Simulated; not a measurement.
This geometry of C2H7B + H4Si (15 atoms, charge 0, multiplicity 1) is a first-order saddle point.

Computed with RKS B3LYP/def2-SVP.

```xyz
15
Properties=species:S:1:pos:R:3
B 0.326 0.426 0.912
C 0.521 -1.184 0.073
C 0.855 -1.141 -1.414
H 0.244 0.178 2.089
H 1.207 1.108 0.452
H -0.483 -0.136 0.155
Si -1.350 1.627 0.575
H 1.390 -1.474 0.675
H -0.269 -1.921 0.294
H -0.003 -0.813 -2.024
H 1.151 -2.140 -1.775
H 1.686 -0.448 -1.615
H -1.508 2.115 -0.830
H -1.122 2.808 1.458
H -2.646 0.994 0.974
```

Problem. Which two structures does it join? (They come from a converged band through this point; their orientation in space is the band's.)

Solution. Bonds broken: B1–C2, H6–Si7. Bonds formed: B1–Si7, C2–H6. C2H7B + H4Si becomes BH5Si + C2H6.

Image 0:

```xyz
15
Properties=species:S:1:pos:R:3
B 0.930 -0.295 1.119
C 0.823 -1.452 0.077
C 1.101 -1.152 -1.399
H 0.455 -0.422 2.224
H 1.607 0.684 0.898
H -0.964 0.933 0.456
Si -1.994 2.007 0.352
H 1.622 -2.124 0.482
H -0.098 -2.047 0.207
H 0.303 -0.526 -1.831
H 1.162 -2.069 -2.008
H 2.048 -0.601 -1.526
H -2.632 1.935 -0.993
H -1.340 3.332 0.532
H -3.022 1.798 1.410
```

Image 8:

```xyz
15
Properties=species:S:1:pos:R:3
B 0.239 1.062 1.384
C 0.441 -1.530 -0.141
C 0.893 -1.318 -1.583
H 0.224 0.442 2.419
H 1.312 1.273 0.877
H -0.128 -0.650 0.232
Si -1.437 1.940 0.671
H 1.289 -1.692 0.541
H -0.243 -2.387 -0.039
H 0.038 -1.148 -2.256
H 1.440 -2.198 -1.959
H 1.564 -0.448 -1.672
H -1.413 2.167 -0.807
H -1.524 3.288 1.328
H -2.694 1.200 1.005
```

Problem. How far does it lie above each of them?

Solution. 0.83 eV above the first and 0.60 eV above the second. This is the barrier of this one path; another mechanism may lie lower. The orbitals stay closed-shell, which can raise the energy where a bond breaks towards radicals; this wasn't checked here.

The run took 3.1 min on 2 threads of Intel(R) Xeon(R) 6975P-C (Granite Rapids), on a shared host, peak memory 0.27 GiB.
